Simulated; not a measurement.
Here is a job for the program.
Input:
```yaml
crystal:
  periodic: [false, false, false]
  atoms:
    - {symbol: O, position_ang: [-0.00000000, -0.00000000, -0.67067238]}
    - {symbol: O, position_ang: [0.00000000, 0.00000000, 0.67067238]}
basis:
  gaussian:
    orbitals: aug-cc-pVDZ
hamiltonian:
  xc: {name: B97M-V}
total_charge: -1
magnetization: {spin_polarized: true, initial_magnetization: 1}
accuracy: high
```

### Question
Predict the <S^2> from B97M-V/aug-cc-pVDZ.

### Answer
0.757

### Question
Estimate the total energy that B97M-V/aug-cc-pVDZ returns for this input.

### Answer
-150.3151 Eh

### Question
What number of basis functions does B97M-V/aug-cc-pVDZ give?

### Answer
46

A gas-phase anion may not be bound at this level; its values then depend on the basis.
